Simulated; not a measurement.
Results of a calculation; reference values are marked as such.
All-electron atom: Lr in [Rn] 5f14 7s2 7p1.

Level of theory: Dirac Kohn-Sham, PBE, spin-unpolarised, spherical densities, point nucleus; open shells are shared between the two j in proportion to 2j + 1 (a radial shooting solver on a logarithmic mesh with Libxc functionals).

Energy parts (eV):
part                       energy
total                 -1028195.16
kinetic                1367492.80
electron-nucleus      -2755721.26
Hartree                 376233.93
exchange-correlation    -16200.62

Orbitals (lengths in bohr, moments of r in powers of bohr; <r^-3> diverges for s and p1/2; r(max) is where P^2 peaks; r(90%) holds 90 % of the orbital's charge):
orbital	occ.	eigenvalue (eV)	r(max)	<r^-3>	r(90%)	<r^2>	small-component weight
1s1/2	2	-153850.2	0.006450	-	0.0214	0.0001856	1.68e-01
2s1/2	2	-30055.07	0.04032	-	0.0750	0.002683	4.06e-02
2p1/2	2	-29055.66	0.02769	-	0.0643	0.001798	4.07e-02
2p3/2	4	-22209.35	0.03820	53700	0.0801	0.002953	3.25e-02
3s1/2	2	-7847.729	0.1148	-	0.183	0.01752	1.41e-02
3p1/2	2	-7399.023	0.1056	-	0.175	0.01556	1.41e-02
3p3/2	4	-5775.076	0.1261	14010	0.204	0.02157	1.16e-02
3d3/2	4	-5108.669	0.09608	2522	0.181	0.01595	1.15e-02
3d5/2	6	-4805.243	0.1013	1800	0.189	0.01750	1.10e-02
4s1/2	2	-2126.357	0.2545	-	0.380	0.07953	5.34e-03
4p1/2	2	-1918.797	0.2498	-	0.380	0.07830	5.23e-03
4p3/2	4	-1472.113	0.2882	3935	0.435	0.1035	4.30e-03
4d3/2	4	-1156.609	0.2746	681.0	0.435	0.1000	4.08e-03
4d5/2	6	-1079.029	0.2850	470.7	0.451	0.1075	3.87e-03
4f5/2	6	-663.3247	0.2365	123.8	0.440	0.09573	3.52e-03
4f7/2	8	-641.3988	0.2409	113.9	0.447	0.09914	3.44e-03
5s1/2	2	-499.0273	0.5147	-	0.754	0.3204	1.90e-03
5p1/2	2	-412.3172	0.5242	-	0.781	0.3399	1.79e-03
5p3/2	4	-293.7175	0.5999	1036	0.899	0.4501	1.42e-03
5d3/2	4	-169.9293	0.6309	155.5	0.996	0.5361	1.19e-03
5d5/2	6	-152.6315	0.6541	105.0	1.04	0.5806	1.11e-03
5f5/2	6	-15.3970	0.7561	15.79	1.55	1.159	6.37e-04
5f7/2	8	-12.7460	0.7726	13.99	1.61	1.253	6.02e-04
6s1/2	2	-73.0314	1.072	-	1.67	1.539	4.65e-04
6p1/2	2	-46.7519	1.156	-	1.88	1.906	3.74e-04
6p3/2	4	-28.2425	1.379	147.0	2.31	2.840	2.49e-04
7s1/2	2	-6.5245	2.834	-	4.90	12.60	5.20e-05
7p1/2	0.333333	-2.7205	3.617	-	6.66	22.46	2.76e-05
7p3/2	0.666667	-1.6470	4.498	8.427	8.40	35.49	1.76e-05

The highest occupied level is 7p3/2 at -1.647 eV. The density falls to 0.001 e/bohr^3 at r = 5.25 bohr.

Time and hardware: the run behind this needed 0.26 s on one thread (processor not recorded).
